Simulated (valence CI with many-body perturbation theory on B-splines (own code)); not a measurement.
# Which ion has this spectrum?

A relativistic CI+MBPT calculation for an atom or ion with 49 electrons gives these levels (cm⁻¹):

```tsv
J	Parity	E	g
9/2	odd	0.0	0.79
3/2	odd	48738	0.74
11/2	odd	59494	0.97
5/2	odd	76731	0.78
9/2	odd	88270	1.00
13/2	odd	95861	1.05
5/2	odd	104310	0.94
3/2	odd	105704	1.38
7/2	odd	106983	1.01
15/2	odd	120449	1.08
7/2	odd	125488	1.06
11/2	odd	143496	1.08
1/2	odd	144267	0.30
3/2	odd	145073	1.09
```

The energies are calculated, and their last digits are not significant.

**Question.** Which is it?
A. Fr38+
B. Pb33+
C. Ra39+
D. At36+

**Answer.** D. At36+, ground level (4f5/2^3) J=9/2.

Run time: the run behind this took 68 s of wall time on one thread of Intel Xeon at 2.3 GHz. The host was shared with other jobs.
